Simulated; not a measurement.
Reaction (formal exchange of groups at the Si–H bond): `S[SiH2][SeH]` + `CCC(C)Cl` → `C[SiH](S)[SeH]` + `CC(C)Cl`

Isolated molecules relaxed with PBE0-D4/def2-TZVP; ΔE leaves out vibrations. CBS: MP2 limit from def2 TZ/QZ plus the TZ coupled-cluster correction, frozen cores. For Se outer-core shells are correlated without core-valence functions, which leaves a few kJ/mol of doubt a bond. Scalar relativity is left out up to krypton. Each species was taken in one conformer, which may not be the lowest.

| species | MP2/def2-TZVPP energy (Eh) |
| --- | --- |
| `S[SiH2][SeH]` | -3089.29617 |
| `CCC(C)Cl` | -617.19118 |
| `C[SiH](S)[SeH]` | -3128.53891 |
| `CC(C)Cl` | -577.96796 |

Task: Work out ΔE.

Result: ΔE = (-3128.53891) + (-577.96796) − (-3089.29617) − (-617.19118) = -0.01952 Eh = -12.2 kcal/mol. CCSD(T)/CBS gives -11.9 kcal/mol.

Largest T1 diagnostic among the species: 0.010.

Wall times of runs on species here: CCSD(T)/def2-TZVPP single point (4 runs), 69 s to 6.8 min each. They ran on 2 to 4 threads of Arm Neoverse V1 or Arm Neoverse V2. Shared hosts; development build.
